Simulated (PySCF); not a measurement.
SMILES C[CH]CCCC(C)=O (C₇H₁₃O), doublet (GFN2-xTB optimised geometry):

```
21

C      1.865    -0.799    -2.867
C      1.258    -1.249    -1.596
C     -0.206    -1.285    -1.402
C     -0.832     0.121    -1.242
C     -0.300     0.831     0.000
C     -0.813     0.219     1.287
C      0.060     0.484     2.489
O     -1.835    -0.415     1.354
H      2.654    -1.483    -3.190
H      2.337     0.186    -2.766
H      1.116    -0.734    -3.654
H      1.914    -1.476    -0.772
H     -0.685    -1.748    -2.273
H     -0.460    -1.873    -0.519
H     -1.914     0.017    -1.155
H     -0.607     0.717    -2.128
H      0.791     0.831     0.000
H     -0.633     1.873     0.000
H     -0.468     0.231     3.405
H      0.375     1.524     2.512
H      0.951    -0.139     2.414
```

Computed with unrestricted PBE0/def2-SVP (PySCF).

### Question
What are the frontier orbital energies (α orbitals alone; a β orbital can be the lowest empty one) and the dipole moment?

### Answer
HOMO-2 -9.23 eV, HOMO-1 -7.07 eV, HOMO -5.34 eV, LUMO -0.15 eV, LUMO+1 1.51 eV; dipole moment 2.69 D.

On the same geometry unrestricted PBE/def2-SVP run with PySCF gives HOMO-2 -7.76 eV, HOMO-1 -5.41 eV, HOMO -3.95 eV, LUMO -1.30 eV, LUMO+1 0.69 eV; dipole moment 2.52 D.

Meta-Löwdin charges at PBE0/def2-SVP: C1 -0.31, C2 -0.11, C3 -0.18, C4 -0.17, C5 -0.23, C6 0.38, C7 -0.35, O8 -0.40, H9 0.11, H10 0.10, H11 0.10, H12 0.09, H13 0.10, H14 0.10, H15 0.10, H16 0.09, H17 0.10, H18 0.12, H19 0.12, H20 0.11, H21 0.12.
